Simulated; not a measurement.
Reaction (redistribution): `CO[SiH](F)SC` + `Cl[SiH2]S[SiH](Cl)Cl` → `CO[SiH](F)S[SiH2]Cl` + `CS[SiH](Cl)Cl`

Calculated with an electronic-structure code (gas phase, PBE0-D4/def2-TZVP geometries, no zero-point term in ΔE). CBS: MP2 limit from def2 TZ/QZ plus the TZ coupled-cluster correction, frozen cores. DFT in def2-TZVPP. B3LYP here is the variant with VWN-RPA as its local correlation; programs differ in this. Each species was taken in one conformer, which may not be the lowest.

```
             level  ΔE (kcal/mol)  difference from CCSD(T)/CBS
            PBE-D4           -1.6                          0.2
         r2SCAN-D4           -2.0                         -0.2
           PBE0-D4           -1.7                          0.1
          B3LYP-D4           -1.3                          0.5
           ωB97X-V           -1.8                          0.0
           ωB97M-V           -1.8                          0.0
            B2PLYP           -1.9                         -0.1
               PBE           -2.1                         -0.3
            r2SCAN           -2.2                         -0.4
              PBE0           -2.1                         -0.3
             B3LYP           -2.0                         -0.2
     HF/def2-TZVPP           -2.2                         -0.4
    MP2/def2-TZVPP           -1.9                         -0.1
SCS-MP2/def2-TZVPP           -1.9                         -0.1
   CCSD/def2-TZVPP           -2.0                         -0.2
CCSD(T)/def2-TZVPP           -1.9                         -0.1
     HF/def2-QZVPP           -2.3                         -0.5
    MP2/def2-QZVPP           -1.9                         -0.1
SCS-MP2/def2-QZVPP           -1.9                         -0.1
      HF/CBS(def2)           -2.3                         -0.5
     MP2/CBS(def2)           -1.8                          0.0
    CCSD/CBS(def2)           -1.9                         -0.1
       CCSD(T)/CBS           -1.8                            0
```

Largest T1 diagnostic among the species: 0.011.

The D4 term adds +0.8 kcal/mol with B3LYP and +0.4 kcal/mol with PBE0; it sums over pairs of atoms, weighted by their polarisabilities, and B3LYP, whose exchange is more repulsive, gets the larger term.

CCSD(T)/CBS has its own doubt, a few kJ/mol and more with outer-core shells, so smaller differences from it don't rank the levels.

Wall times of runs on species here (9 to 13 atoms): PBE-D4/def2-TZVPP single point (4 runs), 3.8 to 10 s each on 2 threads, plus one NVIDIA H100 GPU for 3 of the runs; PBE0-D4/def2-TZVPP single point (4 runs), 3.3 to 9.5 s each on 2 threads, plus one NVIDIA H100 GPU for 3 of the runs; MP2/def2-QZVPP single point (4 runs), 9 to 13 s each on one NVIDIA H100 GPU, with 2 threads; wB97M-V/def2-TZVPP single point (4 runs), 5.5 to 32 s each on 2 threads, plus one NVIDIA H100 GPU for 3 of the runs; B97M-V/def2-TZVPP single point, 22 s on 2 threads; PBE0-D4/def2-TZVP vibrational analysis, 8.4 min on 2 threads. The processor was AMD EPYC 7R13 (where recorded). Some hosts and some GPUs were shared, and the program was a development build.
